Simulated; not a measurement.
Stepwise reaction of `C[Se][Ga]([F])[F]` with hydrogen, as a gas-phase model of exchange steps in deposition or etching. ΔE in kJ/mol; ΔG adds harmonic PBE0-D4 terms to CCSD(T)/CBS, at 1 bar.

Gas-phase electronic energies from the program, PBE0-D4/def2-TZVP geometries. CBS: MP2 limit from def2 TZ/QZ plus the TZ coupled-cluster correction, frozen cores. This one scheme is used for every species. Functionals use def2-TZVPP. B3LYP here is the variant with VWN-RPA as its local correlation; programs differ in this. For Ga, Se outer-core shells are correlated without core-valence functions, which leaves a few kJ/mol of doubt a bond. Scalar relativity is left out up to krypton. One conformer a species, not always the lowest.

```
step                                          reaction  PBE-D4  B3LYP-D4  ωB97M-V  CCSD(T)/CBS  ΔG(600 K)
   1  `C[Se][Ga]([F])[F]` + H₂ → `C[Se][GaH][F]` + H–F    53.4      57.6     54.7         51.8       58.9
   2        `C[Se][GaH][F]` + H₂ → `C[Se][GaH2]` + H–F    74.9      79.0     76.0         70.7       66.8
```

(1) By hand: ΔE of the 2 steps together at CCSD(T)/CBS.

Results:

(1) (51.8) + (70.7) = 122.5 kJ/mol, or 61.2 kJ/mol a step.

In ΔE each step is higher than the one before. All are uphill at CCSD(T)/CBS. ΔG lies between 58.9 and 66.8 kJ/mol a step. PBE-D4 differs from CCSD(T)/CBS by 1.6 to 4.2 kJ/mol a step. Isolated molecules leave out the surface, adducts and barriers. Largest T1 diagnostic: 0.013.

Wall times of runs on species here (2 to 8 atoms): PBE-D4/def2-TZVPP single point (5 runs), 0.1 to 3 s each; B3LYP-D4/def2-TZVPP single point (5 runs), 0.1 to 6.5 s each; PBE0-D4/def2-TZVP relaxation (5 runs), 0.15 s to 2 min each; PBE0-D4/def2-TZVP vibrational analysis (5 runs), 0.15 s to 3 min each. They ran on 2 to 4 threads of Arm Neoverse V1 (where recorded). Some hosts were shared, and the program was a development build.
